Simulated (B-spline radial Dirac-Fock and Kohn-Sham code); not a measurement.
# Ionisation of each subshell: Es¹¹⁺

System: einsteinium as Es¹¹⁺, configuration [Xe] 4f14 5d10 5f6 6s2 6p2; nuclear rms radius 5.8505 fm (A = 252).

These are calculated numbers from a radial finite-basis atomic code; the model is relaxed Dirac-Fock hole states (ΔSCF) with Breit and QED corrections and a finite nucleus. Correlation energy is missing from these numbers. Energies are counted from the vacuum level.

All terms are in eV, carry their sign (relaxation lowers the binding energy) and add up to the binding energy; ⟨r⟩ is the mean radius of the orbital in the initial state.

```
  subshell  −ε (Koopmans)  relaxation    Breit      QED  binding energy  ⟨r⟩ (bohr)
    K (1s)       139659.4     -107.55  -622.24  -333.70        138595.9       0.012
   L1 (2s)        27196.7      -62.56   -80.42   -58.02         26995.7       0.050
L2 (2p1/2)        26276.8      -69.01  -133.34    -6.79         26067.6       0.040
L3 (2p3/2)        20722.3      -61.26   -66.69    -8.07         20586.3       0.052
   M1 (3s)         7256.8      -34.04   -16.47   -13.59          7192.7       0.131
M2 (3p1/2)         6836.1      -35.87   -27.62    -2.01          6770.6       0.123
M3 (3p3/2)         5520.0      -31.62   -12.92    -2.23          5473.3       0.143
M4 (3d3/2)         4869.6      -35.62   -11.87     0.89          4823.0       0.123
M5 (3d5/2)         4616.6      -34.28    -7.89     0.28          4574.7       0.129
   N1 (4s)         2113.3      -14.49    -3.99    -3.70          2091.1       0.284
N2 (4p1/2)         1917.7      -14.76    -6.79    -0.46          1895.7       0.281
N3 (4p3/2)         1557.7      -12.60    -2.72    -0.54          1541.8       0.318
N4 (4d3/2)         1250.0      -13.04    -2.15     0.27          1235.1       0.312
N5 (4d5/2)         1185.4      -12.43    -1.17     0.12          1171.9       0.323
N6 (4f5/2)          779.7      -13.60    -0.22     0.27           766.1       0.307
N7 (4f7/2)          762.1      -13.27     0.22     0.21           749.2       0.312
   O1 (5s)          643.0       -4.51    -0.99    -0.98           636.5       0.580
O2 (5p1/2)          560.0       -4.34    -1.63    -0.09           553.9       0.598
O3 (5p3/2)          467.0       -3.38    -0.57    -0.11           463.0       0.672
O4 (5d3/2)          341.7       -2.90    -0.35     0.08           338.5       0.727
O5 (5d5/2)          327.3       -2.66    -0.14     0.05           324.5       0.751
 O6,7 (5f)          188.1       -1.62     0.10     0.05           186.6       0.924
   P1 (6s)          230.2       -0.67    -0.26    -0.26           229.0       1.163
 P2,3 (6p)          187.5       -0.42    -0.23    -0.02           186.9       1.375
```

For the deepest level, K (1s), the Breit terms make up -0.449 % of the binding energy, QED -0.241 % and orbital relaxation -0.078 %.

Spin-orbit splittings: 2p 5481.3 eV, 3p 1297.4 eV, 3d 248.3 eV, 4p 353.9 eV, 4d 63.21 eV, 4f 16.89 eV, 5p 90.97 eV, 5d 13.99 eV.

Going to the tabulated ground configuration of the next ion removes an electron from O6,7 (5f), computed at 186.6 eV. NIST lists 206 ± 10 eV as the ionisation energy of this species (theoretical), +19.39 eV from the computed value. Where a p, d or f shell is open in either ion the computed value averages over both j values and all terms, while the table refers to the lowest levels; that difference holds spin-orbit splitting (largest in heavy or highly charged ions), term energies where several electrons share open shells, and correlation, and it can reach 10 % or more.
